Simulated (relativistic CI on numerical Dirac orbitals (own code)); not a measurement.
## Slater and spin-orbit integrals, Bh LXVIII

Computed by Dirac-Coulomb-Breit CI, KLI orbitals optimised for each configuration, QED by a radiative potential, unscaled Slater integrals (own radial code, finite nucleus).

Slater integrals F^k, G^k are unscaled and averaged over j, outside the closed core [Ar] 3d10; ζ comes from projecting the Hamiltonian with its Breit term on Σ l·s of the shell.

- 4s²4p⁶4d⁴: F^2(4d,4d) = 397740, F^4(4d,4d) = 270930, ζ(4d) = 407240 cm⁻¹; <r>(4d) = 0.249, <r^2>(4d) = 0.0711 (bohr units).
- 4s²4p⁶4d³4f: F^2(4d,4d) = 397550, F^4(4d,4d) = 270810, ζ(4d) = 406900, F^2(4d,4f) = 403400, F^4(4d,4f) = 260680, G^1(4d,4f) = 381010, G^3(4d,4f) = 272110, G^5(4d,4f) = 202840, ζ(4f) = 91017 cm⁻¹; <r>(4d) = 0.2491, <r^2>(4d) = 0.07118, <r>(4f) = 0.2269, <r^2>(4f) = 0.05796 (bohr units).
- 4s²4p⁵4d⁵: ζ(4p) = 3.7027e+06, F^2(4d,4d) = 397700, F^4(4d,4d) = 270900, F^2(4p,4d) = 396630, G^1(4p,4d) = 484240, G^3(4p,4d) = 310520, ζ(4d) = 406510 cm⁻¹; <r>(4p) = 0.2471, <r^2>(4p) = 0.06969, <r>(4d) = 0.249, <r^2>(4d) = 0.07111 (bohr units).

Question: Give the Racah parameters of the d shell in 4s²4p⁶4d⁴.

Answer: B = F²/49 − 5F⁴/441 = 5045 cm⁻¹ and C = 35F⁴/441 = 21503 cm⁻¹.

Averages of the first 10 configurations, taken without configuration mixing, which lowers the lowest level and can move excited configurations by several eV; other configurations of the list can lie among them:

```csv
Configuration,Parity,States,Average energy above the lowest level (eV)
4s²4p⁶4d⁴,even,210,307.7
4s²4p⁶4d³4f,odd,1680,728.8
4s²4p⁵4d⁵,odd,1512,922.0
4s4p⁶4d⁵,even,504,1604.4
4s4p⁶4d⁴4f,odd,5880,2021.7
4s²4p⁶4d²4f5s,odd,1260,2034.8
4s²4p⁶4d³5s,even,240,1614.8
4s²4p⁶4d³5p,odd,720,1919.6
4s²4p⁶4d³5d,even,1200,2204.9
4s²4p⁶4d²5s5p,odd,540,3235.4
```

Run time: the run behind this took 2 s on one thread of Intel Xeon Platinum 8375C (Ice Lake). The host was shared, so the time is rough.
